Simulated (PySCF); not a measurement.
C₃H₇O (SMILES C[C](C)O), doublet, geometry from GFN2-xTB. Base run: DF-B3LYP/6-31G** (PySCF).

Input for PySCF:
```python
from pyscf import gto, scf, dft

mol = gto.Mole()
mol.atom = '''
    O     0.006033    1.399451    0.105213
    C    -0.010526    0.017375    0.172694
    H     0.916916    1.708660    0.146016
    C    -1.341028   -0.598369   -0.069271
    C     1.245830   -0.727813   -0.109824
    H    -1.499287   -0.833974   -1.129629
    H     1.488778   -0.745192   -1.182505
    H    -2.119394    0.093631    0.240890
    H     2.093956   -0.279398    0.411106
    H    -1.439535   -1.527007    0.491629
    H     1.144644   -1.759483    0.219189
'''
mol.basis = '6-31g**'
mol.charge = 0
mol.spin = 1
mol.verbose = 4
mol.build()

mf = dft.UKS(mol)
mf.xc = 'b3lyp'
mf = mf.density_fit(auxbasis='def2-universal-jkfit')
mf.kernel()
mf.analyze()
```

The base run was repeated with changes; each row names its change, and settings that it needs were set with it.

| change | basis functions | E (Eh) | HOMO (eV) | dipole (D) | core-seconds (rough) |
|---|---|---|---|---|---|
| base | 91 | -193.70731 | -3.76 | 1.44 | 20 |
| basis = 6-31G | 50 | -193.64348 | -3.81 | 1.76 | 10 |
| basis = LANL2DZ | 50 | … | … | … | 10 |
| basis = 6-31G* | 70 | -193.69313 | -3.76 | 1.45 | 20 |
| basis = def2-SV(P) | 70 | -193.53556 | -3.97 | 1.49 | 10 |
| basis = pc-1 | 91 | -193.67226 | -4.09 | 1.48 | 20 |
| basis = pcseg-1 | 91 | -193.66973 | -4.09 | 1.48 | 20 |
| basis = 6-311G** | 114 | -193.76074 | -4.03 | 1.45 | 30 |
| basis = 6-311++G** | 137 | -193.76717 | -4.23 | 1.57 | 30 |
| basis = aug-cc-pVDZ | … | … | -4.20 | 1.45 | 30 |
| basis = pcseg-2 | 218 | … | … | 1.46 | 50 |
| basis = pc-2 | 218 | -193.79457 | -4.20 | 1.46 | 50 |
| basis = def2-TZVPP | … | … | … | … | 50 |

### Question
Complete the blanks.

### Answer

- basis = LANL2DZ, E (Eh): -193.67606
- basis = LANL2DZ, HOMO (eV): -3.92
- basis = LANL2DZ, dipole (D): 1.92
- basis = aug-cc-pVDZ, basis functions: 155
- basis = aug-cc-pVDZ, E (Eh): -193.73070
- basis = pcseg-2, E (Eh): -193.79008
- basis = pcseg-2, HOMO (eV): -4.21
- basis = def2-TZVPP, basis functions: 222
- basis = def2-TZVPP, E (Eh): -193.78995
- basis = def2-TZVPP, HOMO (eV): -4.16
- basis = def2-TZVPP, dipole (D): 1.43

Totals compare only among sets that treat the same electrons; sets with core potentials leave the core out.

Open shells are given as the SCF converged; they aren't shown to be the lowest states, and a large step between rows can be another state.
